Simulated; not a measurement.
Input:
A basis named .json is the Basis Set Exchange file of that set.

Input:
```yaml
crystal:
  periodic: [false, false, false]
  atoms:
    - {symbol: C, position_ang: [2.36965666, -0.52471187, -0.39499928]}
    - {symbol: C, position_ang: [1.61081830, -0.36530381, 0.74606651]}
    - {symbol: C, position_ang: [0.26508297, -0.04705109, 0.81934645]}
    - {symbol: C, position_ang: [-0.66012680, 0.18680300, -0.33184450]}
    - {symbol: C, position_ang: [-1.32485858, 1.56589275, -0.21928067]}
    - {symbol: C, position_ang: [-1.72058644, -0.92316211, -0.40282830]}
    - {symbol: H, position_ang: [1.95412368, -0.40820624, -1.38628372]}
    - {symbol: H, position_ang: [3.41883872, -0.77489709, -0.32929383]}
    - {symbol: H, position_ang: [2.12142488, -0.50527830, 1.69471695]}
    - {symbol: H, position_ang: [-0.18282802, 0.03293998, 1.80563376]}
    - {symbol: H, position_ang: [-0.08872794, 0.16394360, -1.26251881]}
    - {symbol: H, position_ang: [-2.00048763, 1.73994006, -1.05962582]}
    - {symbol: H, position_ang: [-1.90957198, 1.63821663, 0.70139337]}
    - {symbol: H, position_ang: [-0.57969741, 2.36246614, -0.20756530]}
    - {symbol: H, position_ang: [-2.39759888, -0.75782730, -1.24409374]}
    - {symbol: H, position_ang: [-1.25593820, -1.90267630, -0.52226280]}
    - {symbol: H, position_ang: [-2.31945399, -0.94342238, 0.51113858]}
basis:
  gaussian:
    orbitals: cc-pVTZ
    fitting: {mean_field: def2-universal-jkfit, correlation: cc-pVTZ-RIFIT.json}
magnetization: {spin_polarized: true, initial_magnetization: 1}
correlation: {method: mp2, electrons: outside_noble_gas}
```

Question: Which total energy does the run end on?

Answer: -234.63922 Eh (RI-MP2/cc-pVTZ). The basis has 334 functions.

It need not be the lowest isomer of its formula.

The determinant is spin-contaminated: <S^2> is 0.95 against 0.75 for a pure state.
